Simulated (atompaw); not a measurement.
## V: PAW (atompaw) pseudisation with LDA (PW92), scalar-relativistic reference atom.

- Element: vanadium
- Generator: atompaw 4.2.0.5
- Type: PAW
- Functional: LDA (PW92)
- Relativity: scalar-relativistic
- Frozen core: [Ar]
- Valence charge: 5
- Reference configuration: 3d3 4s0 4p0 (charge +2)
- Partial waves: 4s (bound, empty): rc 3.00 bohr; 4s channel at 1.75 Ry: rc 2.25 bohr; 4p (bound, empty): rc 3.00 bohr; 4p channel at -0.6 Ry: rc 3.00 bohr; 3d (bound): rc 2.45 bohr; 3d channel at -0.75 Ry: rc 2.96 bohr
- Local potential: troulliermartins scheme with l = 3 at 0 Ry, radius 2.65 bohr
- Core correction: smooth core density matched at 1.95 bohr
- Augmentation charge: sinc compensation charge, radius 2.35 bohr; PAW radius 3.00 bohr; waves and projectors: custom rrkj gramschmidtortho

All-electron outer shells of the reference configuration (LDA (PW92), scalar-relativistic, ld1.x):

| shell | level (eV) | outermost node (bohr) | outermost maximum (bohr) |
| --- | --- | --- | --- |
| 3p | -60.58 | 0.35 | 0.84 |
| 3d | -21.59 | – | 0.88 |
| 4s | -17.88 | 1.16 | 2.43 |
| 4p | -12.93 | 1.27 | 2.86 |

Estimate the cutoffs (Ry, on a coarse ladder) from which the occupation-weighted sum of valence levels, in a spherical-Bessel basis at the reference potential, stays within 10 and 1 mRy of its value at 400 Ry.

15 Ry and 18 Ry.

What does a ghost test show?

No extra level below or beside the all-electron valence levels (s, p, d, f tested).

Is the overlap operator S = 1 + Σ q|β⟩⟨β| positive definite (Bessel basis up to 400 Ry)?

Yes: its lowest eigenvalue is 0.57 (p channel).

Cost: the atompaw run behind this needed 1.4 s of wall time on one thread (processor not recorded).
